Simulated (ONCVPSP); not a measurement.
**PBEsol ONCV dataset for uranium, scalar-relativistic all-electron reference.**

The input file (ONCVPSP 4.0.1):

```
# ATOM AND REFERENCE CONFIGURATION
# atsym  z   nc   nv     iexc    psfile
  U 92.00   13    4  -116133      upf
#
#   n    l    f
    1    0    2.00
    2    0    2.00
    2    1    6.00
    3    0    2.00
    3    1    6.00
    3    2   10.00
    4    0    2.00
    4    1    6.00
    4    2   10.00
    4    3   14.00
    5    0    2.00
    5    1    6.00
    5    2   10.00
    5    3    3.00
    6    0    2.00
    6    1    6.00
    6    2    1.00
#
# PSEUDOPOTENTIAL AND OPTIMIZATION
# lmax
    3
#
#   l,   rc,      ep,       ncon, nbas, qcut
    0    2.35    0.00    4    7    6.10
    1    2.55    0.00    4    7    4.40
    2    2.90    0.00    3    7    4.00
    3    1.35    0.00    4    8    8.20
#
# LOCAL POTENTIAL
# lloc, lpopt,  rc(5),   dvloc0
    4    3    1.15    0.00
#
# VANDERBILT-KLEINMAN-BYLANDER PROJECTORs
# l, nproj, debl
    0    3    2.50
    1    2    2.30
    2    2    3.00
    3    3    1.10
#
# MODEL CORE CHARGE
# icmod, fcfact, rcfact
    0    0.00    0.00
#
# LOG DERIVATIVE ANALYSIS
# epsh1, epsh2, depsh
   -4.00    5.00    0.02
#
# OUTPUT GRID
# rlmax, drl
    6.00    0.01
#
# TEST CONFIGURATIONS
# ncnf
    4
# nvcnf
#   n    l    f
    5
    5    3    3.00
    6    0    2.00
    6    1    6.00
    6    2    1.00
    7    0    2.00
#
    5
    5    3    3.00
    6    0    2.00
    6    1    6.00
    6    2    1.00
    7    0    1.00
#
    4
    5    3    3.00
    6    0    2.00
    6    1    6.00
    6    2    0.00
#
    5
    5    3    2.00
    6    0    2.00
    6    1    6.00
    6    2    1.00
    7    0    2.00
#
```

Command:

```bash
oncvpsp.x < U.dat > U.out
```

Resulting log (shortened: citation, most of the input echo, consistency checks and plot data are left out):

```
ONCVPSP  (Optimized Norm-Conservinng Vanderbilt PSeudopotential)
scalar-relativistic version 4.0.1

#   n    l    f        energy (Ha)
    1    0    2.00    -4.2661041E+03
    2    0    2.00    -7.9805165E+02
    2    1    6.00    -6.6270074E+02
    3    0    2.00    -2.0184534E+02
    3    1    6.00    -1.6429583E+02
    3    2   10.00    -1.3182652E+02
    4    0    2.00    -5.1781052E+01
    4    1    6.00    -3.9521905E+01
    4    2   10.00    -2.7221731E+01
    4    3   14.00    -1.4180509E+01
    5    0    2.00    -1.1881797E+01
    5    1    6.00    -8.0919607E+00
    5    2   10.00    -4.1159092E+00
    5    3    3.00    -6.0116752E-01
    6    0    2.00    -2.2425602E+00
    6    1    6.00    -1.3342241E+00
    6    2    1.00    -5.2032142E-01

Reference configufation results
  iterations    21
  all-electron total energy (Ha)   -2.79715374D+04

Begin loop to  construct optimized pseudo wave functions
and semi-local pseudopoentials for all angular momenta

WARNING wellstate: moderately localized bound state found for n= 7 l=  0
WARNING scattering state with energy  0.05000000
WARNING will be used for the first projector

   Wellstate for l =  0  n =  8
     eigenvalue =   0.0500
     asymptotic potential =   0.5500
     half-point radius =  5.6219

   Wellstate for l =  0  n =  9
     eigenvalue =   2.5500
     asymptotic potential =   3.0500
     half-point radius =  3.7485

Calculating optimized projector #   1

 for l=   0

    Fraction of norm inside rc  0.956498
    Optimizing pswf for qcut=   6.11 a_B^-1,  ecut=  18.65 Ha
    Residual kinetic energy error=  1.77D-07 Ha

    Energy error per electron        Cutoff
         Ha          eV             Ha
         0.01000     0.27211        8.68
         0.00100     0.02721       11.47
         0.00010     0.00272       13.63
         0.00001     0.00027       15.50

Calculating optimized projector #   2

 for l=   0

    Fraction of norm inside rc  0.092056
    Optimizing pswf for qcut=   6.11 a_B^-1,  ecut=  18.65 Ha
    Residual kinetic energy error=  3.75D-07 Ha

    Energy error per electron        Cutoff
         Ha          eV             Ha
         0.01000     0.27211        8.11
         0.00100     0.02721       11.47
         0.00010     0.00272       14.03
         0.00001     0.00027       16.06

Calculating optimized projector #   3

 for l=   0

    Fraction of norm inside rc  0.101875
    Optimizing pswf for qcut=   6.11 a_B^-1,  ecut=  18.65 Ha
    Residual kinetic energy error=  1.76D-05 Ha

    Energy error per electron        Cutoff
         Ha          eV             Ha
         0.01000     0.27211       10.97
         0.00100     0.02721       14.48
         0.00010     0.00272       16.96
         0.00001     0.00027       20.87

   Wellstate for l =  1  n =  8
     eigenvalue =   0.9658
     asymptotic potential =   1.4658
     half-point radius =  4.0788

Calculating optimized projector #   1

 for l=   1

    Fraction of norm inside rc  0.889186
    Optimizing pswf for qcut=   4.40 a_B^-1,  ecut=   9.69 Ha
    Residual kinetic energy error=  4.87D-05 Ha

    Energy error per electron        Cutoff
         Ha          eV             Ha
         0.01000     0.27211        3.46
         0.00100     0.02721        5.24
         0.00010     0.00272        8.99
         0.00001     0.00027       20.76

Calculating optimized projector #   2

 for l=   1

    Fraction of norm inside rc  0.146286
    Optimizing pswf for qcut=   4.40 a_B^-1,  ecut=   9.69 Ha
    Residual kinetic energy error=  4.51D-04 Ha

    Energy error per electron        Cutoff
         Ha          eV             Ha
         0.01000     0.27211        4.23
         0.00100     0.02721        8.43
         0.00010     0.00272       21.95
         0.00001     0.00027       30.39

   Wellstate for l =  2  n =  9
     eigenvalue =   2.4797
     asymptotic potential =   2.9797
     half-point radius =  4.7304

Calculating optimized projector #   1

 for l=   2

    Fraction of norm inside rc  0.624612
    Optimizing pswf for qcut=   4.00 a_B^-1,  ecut=   8.01 Ha
    Residual kinetic energy error=  3.81D-07 Ha

    Energy error per electron        Cutoff
         Ha          eV             Ha
         0.01000     0.27211        3.56
         0.00100     0.02721        4.89
         0.00010     0.00272        6.04
         0.00001     0.00027        6.85

Calculating optimized projector #   2

 for l=   2

    Fraction of norm inside rc  0.162228
    Optimizing pswf for qcut=   4.00 a_B^-1,  ecut=   8.01 Ha
    Residual kinetic energy error=  7.67D-05 Ha

    Energy error per electron        Cutoff
         Ha          eV             Ha
         0.01000     0.27211        5.45
         0.00100     0.02721        6.44
         0.00010     0.00272        7.84
         0.00001     0.00027       12.25

   Wellstate for l =  3  n =  6
     eigenvalue =   0.4988
     asymptotic potential =   0.9988
     half-point radius =  3.2935

   Wellstate for l =  3  n =  7
     eigenvalue =   1.5988
     asymptotic potential =   2.0988
     half-point radius =  3.6099

Calculating optimized projector #   1

 for l=   3

    Fraction of norm inside rc  0.525620
    Optimizing pswf for qcut=   8.21 a_B^-1,  ecut=  33.67 Ha
    Residual kinetic energy error=  1.28D-02 Ha

    Energy error per electron        Cutoff
         Ha          eV             Ha
         0.01000     0.27211       35.03
         0.00100     0.02721      127.91
         0.00010     0.00272      151.48
         0.00001     0.00027      199.21

Calculating optimized projector #   2

 for l=   3

    Fraction of norm inside rc  0.104711
    Optimizing pswf for qcut=   8.21 a_B^-1,  ecut=  33.67 Ha
    Residual kinetic energy error=  5.19D-03 Ha

    Energy error per electron        Cutoff
         Ha          eV             Ha
         0.01000     0.27211       31.36
         0.00100     0.02721       41.56
         0.00010     0.00272      121.93
         0.00001     0.00027      191.41

Calculating optimized projector #   3

 for l=   3

    Fraction of norm inside rc  0.059029
    Optimizing pswf for qcut=   8.21 a_B^-1,  ecut=  33.67 Ha
    Residual kinetic energy error=  6.58D-03 Ha

    Energy error per electron        Cutoff
         Ha          eV             Ha
         0.01000     0.27211       32.09
         0.00100     0.02721       43.91
         0.00010     0.00272      102.11
         0.00001     0.00027      161.56

Construct Vanderbilt / Kleinmman-Bylander projectors

B matrix Hermiticity error, ll=   0
   1   2   -2.2781E-04
   1   3    5.0255E-04
   2   3    1.2170E-04

  Orthonormal projector coefficients  1.3860E+01  2.5691E+00  2.8691E-01

B matrix Hermiticity error, ll=   1
   1   2   -2.2211E-04

  Orthonormal projector coefficients  9.2519E+00  9.9354E-01

B matrix Hermiticity error, ll=   2
   1   2    1.4014E-04

  Orthonormal projector coefficients  6.3468E+00  5.6575E-01

B matrix Hermiticity error, ll=   3
   1   2    1.8400E-04
   1   3   -3.0881E-04
   2   3    8.1564E-05

  Orthonormal projector coefficients -1.2164E+02 -8.0181E+00 -2.5931E+00

Pseudoatom total energy  -50.781036

Diagnostic tests using Vanderbilt-Kleinman-Bylander pseudopotentials
  1 or more projectors used as specified by nproj input data

   l    rcore       rmatch      e in        delta e   norm test  slope test

   0   2.3593933   2.4310296  -2.2425602   0.0000014   1.0001552   1.0001492
   0   2.3593933   2.4310296   0.0500000   0.0000133   1.0001872   1.0001872
   0   2.3593933   2.4310296   2.5500000   0.0000099   1.0003460   1.0003460

   1   2.5501991   2.6276287  -1.3342241  -0.0000010   1.0000558   1.0000596
   1   2.5501991   2.6276287   0.9657759   0.0000229   1.0000384   1.0000384

   2   2.9089058   2.9972265  -0.5203214   0.0000012   1.0000220   1.0000360
   2   2.9089058   2.9972265   2.4796786   0.0000570   1.0002409   1.0002409

   3   1.3526584   1.3937280  -0.6011675   0.0000387   1.0001869   1.0001508
   3   1.3526584   1.3937280   0.4988325   0.0000030   1.0004157   1.0004157
   3   1.3526584   1.3937280   1.5988325  -0.0000138   1.0005401   1.0005401

 Testing for bound ghosts
   n   l    E NL Schr. Eq   E Basis Diag.   E Cutoff

       0                       -4.958254     47.59  WARNING - GHOST(-)
   1   0       -2.242559       -2.242555     47.59

   2   1       -1.334225       -1.334212     34.43

   3   2       -0.520320       -0.520185     30.49

       3                       -2.109917    269.40  WARNING - GHOST(-)
   4   3       -0.601129       -0.592361    269.40

 Testing for highly-localized positive-energy ghosts
       l    <radius>/rc     E Basis Diag.   E Cutoff

       1        0.232514        0.393569     34.43  WARNING - GHOST(+)

       2        0.618507        3.218374     30.49  WARNING - GHOST(+)

Test configuration 0

   n   l     f        eae           eps        diff
   1   0  2.0000-4266.10411600
   2   0  2.0000 -798.05164895
   2   1  6.0000 -662.70074455
   3   0  2.0000 -201.84534402
   3   1  6.0000 -164.29583469
   3   2 10.0000 -131.82652323
   4   0  2.0000  -51.78105241
   4   1  6.0000  -39.52190531
   4   2 10.0000  -27.22173119
   4   3 14.0000  -14.18050880
   5   0  2.0000  -11.88179683
   5   1  6.0000   -8.09196070
   5   2 10.0000   -4.11590916
   5   3  3.0000   -0.60116752   -0.60112886    3.87D-05
   6   0  2.0000   -2.24256016   -2.24255874    1.42D-06
   6   1  6.0000   -1.33422409   -1.33422507   -9.87D-07
   6   2  1.0000   -0.52032142   -0.52032024    1.18D-06

    Total energies and differences
      AE_ref= -2.79715374D+04  AE_tst= -2.79715374D+04  dif=  0.00D+00
      PS_ref= -5.07810356D+01  PS_tst= -5.07810356D+01  dif=  0.00D+00
      PSP excitation error=  0.00D+00

Test configuration 1

   n   l     f        eae           eps        diff
   1   0  2.0000-4265.62058455
   2   0  2.0000 -797.57042949
   2   1  6.0000 -662.21947878
   3   0  2.0000 -201.36514477
   3   1  6.0000 -163.81563523
   3   2 10.0000 -131.34634962
   4   0  2.0000  -51.30068439
   4   1  6.0000  -39.04153869
   4   2 10.0000  -26.74141225
   4   3 14.0000  -13.70029885
   5   0  2.0000  -11.40180278
   5   1  6.0000   -7.61192211
   5   2 10.0000   -3.63578597
   5   3  3.0000   -0.12358860   -0.12308215    5.06D-04
   6   0  2.0000   -1.76086273   -1.76063232    2.30D-04
   6   1  6.0000   -0.85468467   -0.85491399   -2.29D-04
   6   2  1.0000   -0.08628053   -0.08643592   -1.55D-04
   7   0  2.0000   -0.15679805   -0.15677434    2.37D-05

    Total energies and differences
      AE_ref= -2.79715374D+04  AE_tst= -2.79722276D+04  dif= -6.90D-01
      PS_ref= -5.07810356D+01  PS_tst= -5.14714908D+01  dif= -6.90D-01
      PSP excitation error=  3.41D-04

Test configuration 2

   n   l     f        eae           eps        diff
   1   0  2.0000-4265.84484760
   2   0  2.0000 -797.79372118
   2   1  6.0000 -662.44279156
   3   0  2.0000 -201.58805245
   3   1  6.0000 -164.03854438
   3   2 10.0000 -131.56924097
   4   0  2.0000  -51.52368708
   4   1  6.0000  -39.26454471
   4   2 10.0000  -26.96440033
   4   3 14.0000  -13.92324456
   5   0  2.0000  -11.62472099
   5   1  6.0000   -7.83488017
   5   2 10.0000   -3.85881061
   5   3  3.0000   -0.34602855   -0.34574113    2.87D-04
   6   0  2.0000   -1.98484452   -1.98472532    1.19D-04
   6   1  6.0000   -1.07845696   -1.07859363   -1.37D-04
   6   2  1.0000   -0.29054980   -0.29065112   -1.01D-04
   7   0  1.0000   -0.34268850   -0.34267932    9.18D-06

    Total energies and differences
      AE_ref= -2.79715374D+04  AE_tst= -2.79719797D+04  dif= -4.42D-01
      PS_ref= -5.07810356D+01  PS_tst= -5.12234623D+01  dif= -4.42D-01
      PSP excitation error=  2.16D-04

Test configuration 3

   n   l     f        eae           eps        diff
   1   0  2.0000-4266.45875462
   2   0  2.0000 -798.40731065
   2   1  6.0000 -663.05643453
   3   0  2.0000 -202.19890252
   3   1  6.0000 -164.64936237
   3   2 10.0000 -132.18037896
   4   0  2.0000  -52.13409093
   4   1  6.0000  -39.87490697
   4   2 10.0000  -27.57473319
   4   3 14.0000  -14.53332419
   5   0  2.0000  -12.23368643
   5   1  6.0000   -8.44379941
   5   2 10.0000   -4.46809675
   5   3  3.0000   -0.94634362   -0.94521529    1.13D-03
   6   0  2.0000   -2.59295769   -2.59194956    1.01D-03
   6   1  6.0000   -1.67410976   -1.67405428    5.55D-05

    Total energies and differences
      AE_ref= -2.79715374D+04  AE_tst= -2.79708718D+04  dif=  6.66D-01
      PS_ref= -5.07810356D+01  PS_tst= -5.01148567D+01  dif=  6.66D-01
      PSP excitation error= -5.21D-04

Test configuration 4

   n   l     f        eae           eps        diff
   1   0  2.0000-4266.06104533
   2   0  2.0000 -798.02096802
   2   1  6.0000 -662.66928663
   3   0  2.0000 -201.82720329
   3   1  6.0000 -164.27762976
   3   2 10.0000 -131.80781948
   4   0  2.0000  -51.76011950
   4   1  6.0000  -39.50047313
   4   2 10.0000  -27.20027977
   4   3 14.0000  -14.16041769
   5   0  2.0000  -11.85691584
   5   1  6.0000   -8.06289021
   5   2 10.0000   -4.07731614
   5   3  2.0000   -0.51527503   -0.51178561    3.49D-03
   6   0  2.0000   -2.14640152   -2.14765167   -1.25D-03
   6   1  6.0000   -1.20848163   -1.21058172   -2.10D-03
   6   2  1.0000   -0.36158856   -0.36063007    9.58D-04
   7   0  2.0000   -0.38742065   -0.38754881   -1.28D-04

    Total energies and differences
      AE_ref= -2.79715374D+04  AE_tst= -2.79719142D+04  dif= -3.77D-01
      PS_ref= -5.07810356D+01  PS_tst= -5.11617012D+01  dif= -3.81D-01
      PSP excitation error=  3.96D-03
```

Note: ghosts flagged at negative energy: s at -134.9 eV, f at -57.4 eV; GHOST(+) flagged for p at 10.7 eV, d at 87.6 eV. A true bound ghost makes a file unfit for plane-wave use.

The run took about 7.9 s on one core of a shared server CPU.
